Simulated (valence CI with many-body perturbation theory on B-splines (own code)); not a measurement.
Values are calculated unless marked as measured or tabulated.
## Hyperfine factors and g values of Cf65+

Method: valence CI with perturbative core correlation (CI+MBPT): five valence electrons over a frozen Dirac-Fock core [Ar] 3d10, radial functions for each j: 9 s, 9 p, 8 d, 6 f, 3 g, 1 h, with the one-electron correlation potential Σ1, the two-electron term Σ2, the three-electron term Σ3, Breit, model QED; selected CI, second order for the rest (own B-spline code, finite nucleus).

The last digits are not significant, and no measured levels were compared; by estimate large intervals hold to a few tenths of a per cent, small ones and those within an open d or f shell to about a per cent. Among the levels kept, up to 520 cm⁻¹ of a level comes from second order outside the variational space, and about a tenth of that is noise between levels of different J, which matters for small intervals.

A/g_I is the dipole constant over the nuclear g factor μ/I (μ in nuclear magnetons, uniformly magnetised nucleus), B/Q the quadrupole constant per barn. Both hold the static response of the core; the bare values leave it out. Large factors of s and p1/2 electrons are usually good to 5 to 10 %; those of open d and f shells near neutrality can be off by tens of per cent, and small factors of p3/2, d and f electrons come from cancelling terms and can be off by a factor of two or in sign, in half-filled shells by more. B is blank for J = 1/2, where it vanishes, and for nearly pure S terms. Energies count from the lowest level.

Levels are named by their leading jj configuration (3d3/2^4 stands for four electrons in 3d with j = 3/2), which in mixed levels can hold well under half, so a name can repeat and another be missing. Letters in brackets count levels of one name in rising energy.

```
                             Level  E (Ry)      g  A/g_I (MHz)  A/g_I bare  B/Q (MHz/b)  B/Q bare
        (4s^2 4p1/2^2 4p3/2) J=3/2   0.000  1.334       175000      169000       381000    372000
        (4s^2 4p1/2^2 4d3/2) J=3/2  17.865  0.783        92400       93100        70600     70100
        (4s^2 4p1/2^2 4d5/2) J=5/2  25.115  1.194        35900       36500        56200     55500
        (4s^2 4p1/2 4p3/2^2) J=3/2  31.562  1.457      -375000     -369000        18800     18400
        (4s^2 4p1/2 4p3/2^2) J=5/2  32.128  1.189       730000      710000        -1020      -966
        (4s^2 4p1/2 4p3/2^2) J=1/2  32.894  0.651      2940000     2870000                       
        (4s 4p1/2^2 4p3/2^2) J=5/2  43.931  1.461      1690000     1650000        53700     52500
        (4s^2 4p1/2^2 4f5/2) J=5/2  44.549  0.846        16400       18400         8150      6200
        (4s 4p1/2^2 4p3/2^2) J=1/2  45.621  2.024      7630000     7440000                       
        (4s 4p1/2^2 4p3/2^2) J=3/2  45.759  1.177     -1280000    -1240000       -37100    -36300
        (4s^2 4p1/2^2 4f7/2) J=7/2  46.786  1.135        11500       12800         1190     -1970
(4s^2 4p1/2 4p3/2 4d3/2) J=5/2 [a]  49.294  0.959       546000      533000       -36400    -35000
(4s^2 4p1/2 4p3/2 4d3/2) J=3/2 [a]  49.397  0.892       512000      501000      -228000   -223000
(4s^2 4p1/2 4p3/2 4d3/2) J=1/2 [a]  49.399  0.190      1250000     1230000                       
    (4s^2 4p1/2 4p3/2 4d3/2) J=7/2  49.905  1.014       534000      522000       438000    429000
(4s^2 4p1/2 4p3/2 4d3/2) J=5/2 [b]  51.536  1.145       -93500      -91200       408000    399000
(4s^2 4p1/2 4p3/2 4d3/2) J=3/2 [b]  51.795  1.189        25800       24300        31800     30500
(4s^2 4p1/2 4p3/2 4d3/2) J=1/2 [b]  51.875  1.681      1160000     1120000                       
(4s^2 4p1/2 4p3/2 4d5/2) J=7/2 [a]  55.697  1.305      -229000     -223000       418000    408000
    (4s^2 4p1/2 4p3/2 4d5/2) J=9/2  56.358  1.179       404000      395000       431000    421000
(4s^2 4p1/2 4p3/2 4d5/2) J=3/2 [a]  56.474  1.327      -521000     -507000      -152000   -148000
(4s^2 4p1/2 4p3/2 4d5/2) J=5/2 [a]  56.686  1.109       586000      573000      -279000   -272000
(4s^2 4p1/2 4p3/2 4d5/2) J=5/2 [b]  57.716  1.290      -261000     -255000         -644      -281
(4s^2 4p1/2 4p3/2 4d5/2) J=7/2 [b]  57.892  1.133       484000      472000       -27200    -26100
(4s^2 4p1/2 4p3/2 4d5/2) J=3/2 [b]  58.175  0.936       919000      900000        38800     38100
    (4s^2 4p1/2 4p3/2 4d5/2) J=1/2  58.322  1.214      -974000     -945000                       
(4s 4p1/2^2 4p3/2 4d3/2) J=5/2 [a]  61.566  1.245      1280000     1250000       127000    124000
(4s 4p1/2^2 4p3/2 4d3/2) J=3/2 [a]  61.630  1.253       664000      646000         4130      3440
(4s 4p1/2^2 4p3/2 4d3/2) J=1/2 [a]  61.668  2.311      4140000     4030000                       
    (4s 4p1/2^2 4p3/2 4d3/2) J=7/2  62.166  1.226      1230000     1200000       429000    420000
(4s 4p1/2^2 4p3/2 4d3/2) J=3/2 [b]  63.180  1.004       612000      597000      -206000   -201000
(4s 4p1/2^2 4p3/2 4d3/2) J=5/2 [b]  63.743  0.924      -556000     -541000       262000    257000
(4s 4p1/2^2 4p3/2 4d3/2) J=1/2 [b]  63.805  0.543      1270000     1240000                       
              (4s^2 4p3/2^3) J=3/2  64.557  1.314       180000      173000      -400000   -390000
        (4s^2 4p1/2 4d3/2^2) J=5/2  67.604  0.758       630000      617000        28500     27900
    (4s 4p1/2^2 4p3/2 4d5/2) J=9/2  67.839  1.335       953000      929000       434000    424000
(4s 4p1/2^2 4p3/2 4d5/2) J=5/2 [a]  68.889  1.368      1510000     1470000      -219000   -214000
(4s 4p1/2^2 4p3/2 4d5/2) J=7/2 [a]  69.419  1.257       488000      476000       235000    230000
(4s 4p1/2^2 4p3/2 4d5/2) J=3/2 [a]  69.534  1.105      -891000     -866000      -202000   -198000
        (4s^2 4p1/2 4d3/2^2) J=1/2  69.619  0.643      2930000     2860000
```

The calculation behind this needed 3.5 min of wall time on one thread of Arm Neoverse V2. The host was shared with other jobs, which can slow a run.
